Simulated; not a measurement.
Reactions of `FC1([SiH3])COC1`.

Program: an electronic-structure code. Geometries: PBE0-D4/def2-TZVP. ΔE: electronic, gas phase. CCSD(T)/CBS adds triple-zeta CCSD(T) − MP2 to the extrapolated MP2 energy (def2 sets, frozen cores). This one scheme is used for every species, atoms too. DFT in def2-TZVPP. Open shells (•) are unrestricted, without spin–orbit coupling. Spin–orbit coupling would lower the free atoms: a little for C, F, O, Si. Elements past krypton have def2 core potentials. Bonds to In are less sure, by a few kJ/mol each and by 10 to 20 or more in all where they break to atoms, as the def2 sets lack core-valence functions. One conformer a species, not always the lowest.

| reaction | CCSD(T)/CBS(def2) (kJ/mol) |
| --- | --- |
| `FC1([SiH3])COC1` + `OB[SiH3]` → `[SiH3]B[SiH3]` + `OC1(F)COC1` | 183 |
| `FC1([SiH3])COC1` + `O[SiH2]S` → `O[SiH2]S[SiH3]` + `FC1COC1` | -82 |
| `FC1([SiH3])COC1` → `FC1COC1` + `[SiH2]` | 216 |
| `FC1([SiH3])COC1` + `[OH][In]([OH])[OH]` → `[OH][In]([OH])[O][SiH3]` + `FC1COC1` | ? |
| `FC1([SiH3])COC1` → 3 C• + F• + 7 H• + O• + Si• | 4863 |
| `FC1([SiH3])COC1` + `O[Si](O)(F)O[SiH3]` → `O[Si](F)(O[SiH3])O[SiH3]` + `FC1COC1` | ? |
| `FC1([SiH3])COC1` → `C[Si]1(F)CCO1` | -478 |
| `FC1([SiH3])COC1` → `C=C[SiH](F)OC` | -411 |
| `FC1([SiH3])COC1` → `CC(C)O[Si]F` | ? |

Task: Fill in the missing values. (Best estimate.)

Result: the program gave: `FC1([SiH3])COC1` + `[OH][In]([OH])[OH]` → `[OH][In]([OH])[O][SiH3]` + `FC1COC1`: -120.6 kJ/mol; `FC1([SiH3])COC1` + `O[Si](O)(F)O[SiH3]` → `O[Si](F)(O[SiH3])O[SiH3]` + `FC1COC1`: -123.2 kJ/mol; `FC1([SiH3])COC1` → `CC(C)O[Si]F`: -404.6 kJ/mol.

Largest T1 diagnostic: 0.017, for `[OH][In]([OH])[OH]`.

Wall-clock times of runs on species here (3 to 14 atoms): PBE0-D4/def2-TZVPP single point (15 runs), 0.25 to 8.5 s each on 2 to 4 threads, plus one NVIDIA H100 GPU for 4 of the runs; PBE0-D4/def2-TZVP vibrational analysis (7 runs), 0.9 s to 4.6 min each on 2 to 4 threads. They ran on various AMD EPYC, Arm Neoverse and Intel Xeon processors (where recorded). Some hosts and some GPUs were shared with other jobs. The program was a development build.
